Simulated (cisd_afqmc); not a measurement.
Input (AFQMC/CISD/cc-pV(D+d)Z; cisd_afqmc is a phaseless AFQMC code with CISD trial states that reads the integrals written by the unnamed code): A basis named .json is the Basis Set Exchange file of that set.

Unnamed-code input:
```python
import cisd_afqmc

open("ham.yaml", "w").write("""\
crystal:
  periodic: [false, false, false]
  atoms:
    - {symbol: Al, position_ang: [-0.08735467, 0.14101112, 0.06526909]}
    - {symbol: H, position_ang: [1.37640490, -0.33490984, -0.74266315]}
    - {symbol: H, position_ang: [0.25023277, 0.44064362, 1.57317060]}
    - {symbol: H, position_ang: [-1.03625127, 0.82817628, -0.98587845]}
    - {symbol: H, position_ang: [-0.18912820, -1.58163576, -0.14443846]}
    - {symbol: H, position_ang: [0.73435254, -1.18541880, -0.54868871]}
basis:
  gaussian:
    orbitals: cc-pV_D+d_Z.json
magnetization: {spin_polarized: false}
correlation: {method: ccsd, electrons: outside_noble_gas, hamiltonian_folder: ham}
""")
rep = cisd_afqmc.dft("ham.yaml")
e_ccsd = rep["correlation"]["coupled_cluster"]["energy"]["hartree"]
out = cisd_afqmc.run("ham", e_ccsd, trial="CISD", walkers=2000, populations=1, threads=12, dt=0.005, steps=40, early=24, settle=10, least=100,
    cut=5e-5, rank_cut=2e-4, target=0.0004, seconds=1000, seed=4, memory=62639, gpu=True)
```

Output:

```
orbitals 43, occupied [4], factors 224 of 463, rank of the doubles 63 of 156
E(HF) = -244.715147
E(CCSD) on the cut factors = -244.865966, shift to the whole factors -0.000019
Energy of the trial state on the determinant = -244.865876
  tau behind 7.2 of longer steps, mean of the populations' last blocks
   2.0  -244.86946
   4.0  -244.86921
   6.0  -244.86955
   8.0  -244.86941
  10.0  -244.86927
  12.0  -244.86934
  14.0  -244.86918
  16.0  -244.86911
  18.0  -244.86931
  20.0  -244.86969
  22.0  -244.86936
blocks 100 (0 outliers left out), error by blocks joined: 1: 0.00002, 2: 0.00003, 4: 0.00004, 8: 0.00004
E(AFQMC/CISD) = -244.86934 +/- 0.00004
```
